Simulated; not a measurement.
Reactions of `C#CC(C)OC`.

Gas-phase electronic energies from the program, PBE0-D4/def2-TZVP geometries. CBS: MP2 limit from def2 TZ/QZ plus the TZ coupled-cluster correction, frozen cores. This one scheme is used for every species. DFT in def2-TZVPP. B3LYP here is the variant with VWN-RPA as its local correlation; programs differ in this. def2 core potentials past Kr. For Ge, Sn, Te outer-core shells are correlated without core-valence functions, which leaves a few kJ/mol of doubt a bond. Scalar relativity is left out up to krypton. Each species was taken in one conformer, which may not be the lowest.

| reaction | B3LYP-D4 (kJ/mol) | PBE-D4 (kJ/mol) | CCSD(T)/CBS(def2) (kJ/mol) |
| --- | --- | --- | --- |
| `C#CC(C)OC` + H₂Te → `C#C[TeH]` + `CCOC` | 9 | 9 | 6 |
| `C#CC(C)OC` + `F[C]1(S)[NH][AlH]1` → `CS[C]1(F)[NH][AlH]1` + `C#CCOC` | 19 | 19 | 23 |
| `C#CC(C)OC` → `CC1C=COC1` | -140 | -160 | -141 |
| `C#CC(C)OC` + `B1CO[SiH2]1` → `CC1B[SiH2]O1` + `C#CCOC` | 8 | 8 | 9 |
| `C#CC(C)OC` + `[SiH3][GeH3]` → `C#C[SiH2][GeH3]` + `CCOC` | -53 | -49 | -54 |
| `C#CC(C)OC` + `[SnH4]` → `C#C[CH](C)[SnH3]` + CH₃OH | -42 | -44 | -52 |
| `C#CC(C)OC` + H₂S → `COC(C)S` + `C#C` | 17 | 15 | 15 |

Largest T1 diagnostic: 0.015, for `F[C]1(S)[NH][AlH]1`.

Wall times of runs on species here: PBE0-D4/def2-TZVP vibrational analysis (15 runs), 1.5 s to 5.2 min each. They ran on 2 to 4 threads of various AMD EPYC, Arm Neoverse and Intel Xeon processors (where recorded). Some shared hosts; development build.
